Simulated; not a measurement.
Correlation energies from several functionals, in hartree. Species: Ca [Ar] 4s2; Ca2+ [Ar]; Rb [Kr] 5s1; Cd [Kr] 4d10 5s2. All-electron calculation, non-relativistic Kohn-Sham, PBE, spin-polarised, spherical densities, point nucleus. Program: a radial shooting solver on a logarithmic mesh with Libxc functionals. Every spin shell is full or empty, so the densities are truly spherical. Functionals are evaluated on that one density, not self-consistently.

PW92: Ca -1.5764; Ca2+ -1.5128; Rb -3.3448; Cd -4.5509
VWN5: Ca -1.5834; Ca2+ -1.5199; Rb -3.3598; Cd -4.5708
PZ: Ca -1.5739; Ca2+ -1.5100; Rb -3.3428; Cd -4.5491
Wigner: Ca -1.0191; Ca2+ -0.94684; Rb -1.9277; Cd -2.5600
Chachiyo: Ca -1.5489; Ca2+ -1.4869; Rb -3.2971; Cd -4.4898
PBEsol: Ca -0.90015; Ca2+ -0.85854; Rb -2.0551; Cd -2.8705
LYP: Ca -0.83229; Ca2+ -0.78864; Rb -1.7827; Cd -2.4248
PW91: Ca -0.84681; Ca2+ -0.81191; Rb -1.9509; Cd -2.7373
AM05: Ca -1.4325; Ca2+ -1.3773; Rb -3.0923; Cd -4.2352
OP (B88): Ca -0.79641; Ca2+ -0.76809; Rb -1.7203; Cd -2.3502
TPSS: Ca -0.77939; Ca2+ -0.74492; Rb -1.8008; Cd -2.5371
B95: Ca -0.91181; Ca2+ -0.87940; Rb -2.1632; Cd -3.0775
Tao-Mo: Ca -0.71722; Ca2+ -0.68637; Rb -1.7194; Cd -2.4472

Run times: 4 timed runs behind this took 0.16 to 0.26 s of wall time each, on one thread (processor not recorded).
